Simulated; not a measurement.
Molecule: H3O (charge 0, doublet). 
Coordinates optimised at B3LYP-D3(BJ)/def2-TZVP:
```
O
H 1 0.9628
H 1 0.9639 2 105.17
H 3 2.2062 1 168.20 2 0.00
```
Charge 0, spin multiplicity 2.

Basis-set convergence of Hartree-Fock and CCSD(T) correlation energies (hartree) with the program. Correlated levels leave the core frozen unless marked. UHF or UKS for open shells. No spin-orbit coupling. Non-relativistic.

```tsv
basis	functions	E(HF)	E(corr, CCSD(T))
cc-pVDZ	29	-76.52488	-0.21502
cc-pVTZ	72	-76.55579	-0.27615
cc-pVQZ	145	-76.56356	-0.29620
```

Extrapolating the two largest sets (X = 3 and 4) as X^-3: E(corr) = (64·(-0.29620) - 27·(-0.27615))/37 = -0.3108 Eh, an estimate of the basis-set limit. The largest set recovers 95.3 % of it, the smallest 69.2 %.
